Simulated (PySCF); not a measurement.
Pu⁵¹⁺: ionisation energy

Pu⁵¹⁺ [Kr] 4d7 [4d3/2^4 4d5/2^3, M_J = 9/2] → Pu⁵²⁺ [Kr] 4d6 [4d3/2^4 4d5/2^2, M_J = 4], as a difference of total energies. Computed with PySCF 2.14 in an even-tempered Gaussian basis (16 s from 7.7 bohr⁻², ratio 2.8; 14 p from 10 bohr⁻², ratio 2.8; 9 d from 10 bohr⁻², ratio 2.8; 3 f from 41 bohr⁻², ratio 3), with the two-component X2C-1e Hamiltonian. Correlated levels: [Ar] 3d10 frozen; the 90 highest virtual spinors dropped. "Screened" scales the spin-orbit matrix elements by Boettger's factors to mimic the two-electron term; Breit and QED terms are absent.

```
                    method  ionisation energy (eV)
           GHF (spin-free)                  3018.3
          GMP2 (spin-free)                  3018.6
 GHF (screened spin-orbit)                  2996.9
GMP2 (screened spin-orbit)                  2996.7
```

Breit and QED terms and the two-electron picture change are absent.

The spin-free rows relax to the high-spin LS determinant and lack the spin-orbit shift.

The labels give the starting determinants; with spin-orbit coupling the two ends relaxed to ⟨J²⟩ = 24.75, ⟨L²⟩ = 16.60, ⟨S²⟩ = 2.63 and ⟨J²⟩ = 20.00, ⟨L²⟩ = 13.76, ⟨S²⟩ = 2.89.

For comparison: 2997 ± 4 eV (theoretical estimate listed by NIST; NIST Atomic Spectra Database, ionization energies).
